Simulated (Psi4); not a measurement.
BeCl₂ (SMILES [Cl][Be][Cl]), singlet, at a GFN2-xTB geometry (such geometries of metal compounds can be far from the true shape).

Psi4 was given this input:
```
memory 2 GB

molecule {
0 1
Be    0.00000000    0.00000000    0.00000000
Cl    0.00000000    0.00000000    1.76296633
Cl   -0.00000000   -0.00000000   -1.76296633
}

set {
  basis sto-3g
}

energy('svwn')
print_variables()
```

Problem. What is the computed total energy (Psi4 1.11 with SVWN/STO-3G)?

Solution. -922.604414 Ha

Problem. What nuclear repulsion energy does SVWN/STO-3G give?

Solution. 84.1957 Eh

Problem. What is the computed number of basis functions (SVWN/STO-3G)?

Solution. 23
